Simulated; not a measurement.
Program: an electronic-structure code. Geometries: PBE0-D4/def2-TZVP. ΔE: electronic, gas phase. CCSD(T)/CBS adds triple-zeta CCSD(T) − MP2 to the extrapolated MP2 energy (def2 sets, frozen cores). This one scheme is used for every species. Functionals use def2-TZVPP. Each species was taken in one conformer, which may not be the lowest.

Reaction (ligand exchange at a B–C bond): `OB(Cl)CF` + NH₃ → `NB(O)Cl` + fluoromethane

CCSD(T)/CBS gives -29.1 kcal/mol.

Problem. Another level gave -29.5 kcal/mol. Which?
A. HF/def2-TZVPP
B. r2SCANh-D4/def2-TZVPP
C. RPA@PBE/def2-TZVPP
D. BHLYP/def2-TZVPP

Solution. B. r2SCANh-D4 -29.5, BHLYP -31.2, RPA@PBE/def2-TZVPP -28.2, HF/def2-TZVPP -32.6 kcal/mol.

Problem. What do rigid-rotor, harmonic-oscillator terms from PBE0-D4/def2-TZVP frequencies (298.15 K, 1 bar) make of the CCSD(T)/CBS value? (Estimate.)

Solution. Computed: ΔZPE = +1.3 kcal/mol, ΔH = -28.3 kcal/mol, ΔS = -1 J/(mol·K), ΔG = -28.3 kcal/mol.

Largest T1 diagnostic among the species: 0.012.

Leaving LDA and LC-ωPBE aside and taking each functional with its dispersion term where it has one, the values, not all of them listed here, spread over 3.2 kcal/mol, from BHLYP-D4 to revPBE-D4. LDA lies −0.9 kcal/mol from PBE without D4. In def2-TZVPP, CCSD(T) changes the Hartree–Fock value by +3.5 kcal/mol (the triples alone add +0.4 kcal/mol) and MP2 changes it by +2.7 kcal/mol.

CCSD(T)/CBS has its own doubt, a few kJ/mol and more with outer-core shells, so smaller differences from it don't rank the levels.

Wall times of runs on species here (4 to 8 atoms): revPBE-D4/def2-TZVPP single point (4 runs), 0.55 to 2 s each; BHLYP-D4/def2-TZVPP single point (4 runs), 0.6 to 3.2 s each; r2SCANh-D4/def2-TZVPP single point (4 runs), 1.2 to 5.5 s each; PBE0-D4/def2-TZVP vibrational analysis (4 runs), 7.5 s to 2 min each. They ran on 2 threads of AMD EPYC 7R13 or Arm Neoverse V2 (where recorded). Some hosts were shared, so the times are rough. The program was a development build.
